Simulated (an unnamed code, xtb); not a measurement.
# Relative energy of two isomers of C2H2BrF3

Structure a: `FCC(F)(F)Br`, a singlet. Structure b: `FC(F)(F)CBr`, a singlet. Both are isolated molecules in the gas phase, relaxed with BLYP-D3(BJ)/def2-SVP; each stands in its lowest conformer found.

Task: Estimate which is lower in electronic energy at CCSD(T)/def2-SVP + ΔMP2/def2-TZVPP, and by roughly how much.

Result: The CCSD(T)/def2-SVP + ΔMP2/def2-TZVPP calculation puts structure b lower, by 15.5 kcal/mol.

How the difference moves with the method:

| level | geometry | E(b) − E(a) (kcal/mol) | departure from the last row (kcal/mol) | job, with rough time for the two |
| --- | --- | --- | --- | --- |
| GFN2-xTB | GFN2-xTB | −9.5 | +6.0 | optimisation |
| HF/STO-3G | GFN2-xTB | −11.7 | +3.8 | single point, 2.5 s |
| r2SCAN-D4/def2-SVP | GFN2-xTB | −16.9 | −1.4 | single point, 9.9 s |
| BLYP-D3(BJ)/def2-SVP | BLYP-D3(BJ)/def2-SVP | −14.6 | +1.0 | optimisation, 47 s |
| HF/def2-SVP | BLYP-D3(BJ)/def2-SVP | −20.2 | −4.7 | part of the CCSD(T) run |
| MP2/def2-SVP | BLYP-D3(BJ)/def2-SVP | −18.9 | −3.4 | part of the CCSD(T) run |
| CCSD(T)/def2-SVP | BLYP-D3(BJ)/def2-SVP | −18.3 | −2.8 | single point |
| CCSD(T)/def2-SVP + ΔMP2/def2-TZVPP | BLYP-D3(BJ)/def2-SVP | −15.5 |  | single point, 1.9 min |

As drawn, both hold the same kinds of bond in the same numbers.

None of the levels shown reverses the order. The largest departure from CCSD(T)/def2-SVP + ΔMP2/def2-TZVPP is that of GFN2-xTB, 6.0 kcal/mol. The last row adds to CCSD(T) the change of the MP2 difference between the two basis sets, here +2.8 kcal/mol.

With harmonic frequencies from BLYP-D3(BJ)/def2-SVP (ideal gas, rigid rotor, one conformer each, 298.15 K, 1 atm): on the last row, ΔE + ΔZPE = −15.4, ΔH = −15.6, ΔG = −15.4 kcal/mol.

The correlated steps freeze 14 core orbitals; the filled d shell of Br is correlated, in a basis made for valence electrons. Run with the unnamed code, xtb 6.7.1; the last row on 2 threads of Intel(R) Xeon(R) Processor @ 2.50GHz (Skylake/Cascade Lake) on a shared host.
